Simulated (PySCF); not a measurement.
Computed spin Hamiltonian

Species: C6H10NSi (doublet state).
Cartesian coordinates in Å at the GFN2-xTB level; atoms count from 1:
```xyz
18
C6H10NSi angstrom
C     -3.7756    0.4698   -0.9194
C     -2.5889    0.3002   -0.8235
C     -1.1959    0.1158   -0.7431
C     -0.5284   -0.2220    0.3718
C     -1.2532   -0.4823    1.6551
Si     1.3293   -0.4867    0.4224
N      1.9690    0.4478   -0.8920
C      3.2727    0.4950   -1.2775
H     -4.8116    0.6145   -0.9983
H     -0.6688    0.2713   -1.6772
H     -1.0977   -1.5172    1.9594
H     -2.3218   -0.3025    1.5549
H     -0.8567    0.1513    2.4475
H      1.8675   -0.0645    1.7293
H      1.7246   -1.8878    0.1991
H      1.4018    1.1746   -1.3022
H      3.5787    1.1561   -2.0618
H      3.9465   -0.2272   -0.8693
```

The hyperfine couplings belong to this conformer and change with its torsions.

As a line formula: `C#C/C=C(\C)[SiH2]N[CH2]` [radical].

Method used: PySCF, UKS B3LYP, pcH-1 on C H N Si, non-relativistic, mean-field spin-orbit, GIAO. Isolated species at its GFN2-xTB geometry (one conformer only). A GFN2-xTB geometry isn't a minimum of the functional, and hyperfine couplings can be far from their values at a DFT geometry. Stability of the SCF solution: not tested.

```
g1, g2, g3                      : 2.00217, 2.00301, 2.00331
g_iso                           : 2.00283
Form of g                       : rhombic: the two nearest values differ by 27 % of g3 − g1
⟨S²⟩                            : 0.7533 (exact 0.7500)
α and β electrons               : 34, 33
HOMO–LUMO gap, α and β orbitals : 2.49, 5.39 eV
Total energy                    : -578.81971 Eh
Basis functions                 : 310
```

Isotropic coupling and dipolar principal values T1 to T3, in MHz; ρ(0) is the spin density at the nucleus:

```
atom  isotope  a_iso  of which spin–orbit     T1     T2     T3  Mulliken spin population  ρ(0) (bohr⁻³)
  C1      13C    0.8                  0.0   -0.6   -0.5    1.1                      0.01         0.0007
  C2      13C   -0.7                  0.0   -0.5   -0.1    0.6                      0.00        -0.0006
  C3      13C    3.3                  0.0   -1.4   -0.5    1.9                      0.01         0.0030
  C4      13C   -2.4                  0.0   -1.3    0.2    1.0                     -0.01        -0.0021
  C5      13C   -0.1                  0.0   -0.2   -0.1    0.3                      0.00        -0.0001
 Si6     29Si    5.0                  0.0   -4.5    2.0    2.4                      0.02        -0.0055
  N7      14N    4.0                  0.0  -10.8  -10.0   20.8                      0.14         0.0124
  C8      13C   71.6                 -0.1  -69.9  -69.1  139.0                      0.89         0.0638
  H9       1H   -0.6                  0.0   -0.5   -0.2    0.6                      0.00        -0.0001
 H10       1H   -0.9                  0.0   -2.2   -1.3    3.4                      0.00        -0.0002
 H11       1H   -0.7                  0.0   -0.5   -0.4    1.0                      0.00        -0.0002
 H12       1H   -0.4                  0.0   -0.4   -0.3    0.7                      0.00        -0.0001
 H13       1H   -0.8                  0.0   -0.6   -0.5    1.1                      0.00        -0.0002
 H14       1H   18.6                  0.0   -2.3   -1.9    4.2                      0.02         0.0042
 H15       1H   13.3                  0.0   -2.3   -2.1    4.3                      0.01         0.0030
 H16       1H  -12.4                  0.0  -11.9   -5.1   16.9                     -0.01        -0.0028
 H17       1H  -56.2                  0.0  -34.5    1.3   33.2                     -0.04        -0.0126
 H18       1H  -55.3                  0.0  -34.2    1.0   33.2                     -0.04        -0.0124
```

The largest Mulliken spin populations are on C8 (+0.89) and N7 (+0.14). The angles at C8 add up to 359.5°, so it is planar; its axial dipolar tensor and the negative couplings of its protons fit spin in a p orbital normal to that plane.

Axes: g3 points within 14° of the C8–H17 bond.

Under fast tumbling the dipolar parts average out, and these isotropic splittings remain: 1 × 1H (H17, I = 1/2, 2 lines) with 2.01 mT, 1 × 1H (H18, I = 1/2, 2 lines) with 1.97 mT, 2 × 1H (H14/H15, I = 1/2, 3 lines) with 0.57 mT, 1 × 1H (H16, I = 1/2, 2 lines) with 0.44 mT, 1 × 14N (N7, I = 1, 3 lines) with 0.14 mT and 1 × 1H (H10, I = 1/2, 2 lines) with 0.03 mT.

Class means assume fast exchange of nuclei equivalent by connectivity; if that motion is slow, each nucleus keeps its own coupling. H17 and H18 aren't averaged: C8 is flat or nearly so (angle sum 360°), and its turn about the short C8–N7 bond (1.36 Å) is taken as slow. The 1H value of +16.0 MHz is a mean of couplings from 13.3 to 18.6 MHz in this one geometry, not an average over conformers.

The 13C coupling of C8 (71.6 MHz) shows only in satellite lines or after enrichment, since that isotope makes up about 1.07 % of natural carbon.

Run time: the PySCF run behind this (18 atoms in its input) took 3 min of wall time on one thread of Arm Neoverse N1, with a peak memory of 0.96 GiB. The host was shared with other jobs.
